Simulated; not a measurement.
The numbers below are computed, except where a source is named.
All-electron atom: the rutherfordium ion Rf1.5+ in [Rn] 5f14 6d1 7s1.5 (fractional occupations, a model configuration).

Level of theory: scalar-relativistic Kohn-Sham, BLYP, spin-unpolarised, spherical densities, finite nucleus; Fermi nuclear charge, rms radius 5.95 fm (estimated from 0.836 A^(1/3) + 0.57 fm) (a radial shooting solver on a logarithmic mesh with Libxc functionals).

Energy parts (eV):
| part | energy |
|---|---|
| total | -1046601.29 |
| kinetic | 1309014.62 |
| electron-nucleus | -2719983.84 |
| Hartree | 380521.63 |
| exchange-correlation | -16153.69 |

Orbitals (lengths in bohr, moments of r in powers of bohr; r(90%) holds 90 % of the orbital's charge):
\begin{tabular}{lrrrrr}
orbital & occ. & eigenvalue (eV) & <r^4> & r(90%) & <1/r> \\ \hline
1s & 2 & -157669.5 & 9.864e-08 & 0.0211 & 156.3 \\
2s & 2 & -30994.23 & 0.00001262 & 0.0742 & 36.93 \\
2p & 6 & -24427.22 & 0.00001337 & 0.0751 & 28.36 \\
3s & 2 & -8130.996 & 0.0004447 & 0.180 & 13.40 \\
3p & 6 & -6356.314 & 0.0005947 & 0.194 & 11.05 \\
3d & 10 & -5102.294 & 0.0004696 & 0.183 & 10.07 \\
4s & 2 & -2224.421 & 0.008483 & 0.374 & 5.875 \\
4p & 6 & -1647.987 & 0.01275 & 0.414 & 4.963 \\
4d & 10 & -1170.069 & 0.01556 & 0.437 & 4.466 \\
4f & 14 & -699.4021 & 0.01512 & 0.436 & 4.123 \\
5s & 2 & -536.1225 & 0.1323 & 0.739 & 2.745 \\
5p & 6 & -348.8204 & 0.2309 & 0.851 & 2.303 \\
5d & 10 & -181.8138 & 0.4314 & 0.997 & 1.943 \\
6s & 2 & -89.5687 & 3.029 & 1.62 & 1.173 \\
6p & 6 & -45.7014 & 8.481 & 2.10 & 0.8919 \\
5f & 14 & -29.8286 & 2.259 & 1.48 & 1.408 \\
7s & 1.5 & -15.9139 & 139.1 & 4.24 & 0.4250 \\
6d & 1 & -13.0994 & 74.72 & 3.64 & 0.5370 \\
\end{tabular}

The highest occupied level is 6d at -13.099 eV. The electron density at the nucleus is 1.952e+07 e/bohr^3 (large components only). Summed over all electrons, <r^2> = 64.94 bohr^2, which gives a Langevin (diamagnetic) susceptibility term of -51.4 x 10^-6 cm^3/mol.

Cost: the run behind this needed 0.19 s (wall time) on one thread (processor not recorded).
